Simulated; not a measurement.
Start from `C=CN(C)[SiH3]` and change one atom or group to get `CN([SiH3])[SiH2]O`.

PBE0-D4/def2-TZVP geometries, multiplicity 1. Each molecule was computed in one conformer, which needn't be the lowest.

| property | `C=CN(C)[SiH3]` |
| --- | --- |
| HOMO–LUMO gap (PBE0/def2-TZVPP) / eV | 6.38 |
| HOMO–LUMO gap (B3LYP/def2-TZVPP) / eV | 5.97 |
| LUMO energy (B3LYP/def2-TZVPP) / eV | 0.16 |
| HOMO–LUMO gap (ωB97M-V/def2-TZVPP) / eV | 10.21 |
| HOMO energy (B3LYP/def2-TZVPP) / eV | -5.81 |
| LUMO energy (ωB97M-V/def2-TZVPP) / eV | 2.02 |

Task: Give the same properties after the change, and the shifts. (Estimate.)

Result: The calculation gave: 
| property | `CN([SiH3])[SiH2]O` | shift |
| --- | --- | --- |
| HOMO–LUMO gap (PBE0/def2-TZVPP) / eV | 7.54 | 1.16 |
| HOMO–LUMO gap (B3LYP/def2-TZVPP) / eV | 7.07 | 1.10 |
| LUMO energy (B3LYP/def2-TZVPP) / eV | 0.04 | -0.12 |
| HOMO–LUMO gap (ωB97M-V/def2-TZVPP) / eV | 11.42 | 1.21 |
| HOMO energy (B3LYP/def2-TZVPP) / eV | -7.04 | -1.23 |
| LUMO energy (ωB97M-V/def2-TZVPP) / eV | 1.84 | -0.18 |

With PBE0 the HOMO falls by 1.25 eV and the LUMO falls by 0.09 eV, so the gap widens by about 1.16 eV. PBE moves the HOMO by -1.02 eV and ωB97M-V by -1.38 eV.

B3LYP here is the variant with VWN-RPA as its local correlation; programs differ in this.

Positive LUMOs are unbound, so they and the gaps depend on the basis.

Wall times of runs on species here (14 atoms): PBE0-D4/def2-TZVPP single point (2 runs), 3.5 to 10 s each on 2 to 4 threads, plus one NVIDIA H100 GPU for one of the runs; PBE0-D4/def2-TZVP vibrational analysis, 3.8 min on 4 threads. They ran on AMD EPYC 7R13 or Intel Xeon Platinum 8259CL. The hosts and some GPUs were shared with other jobs. The program was a development build.
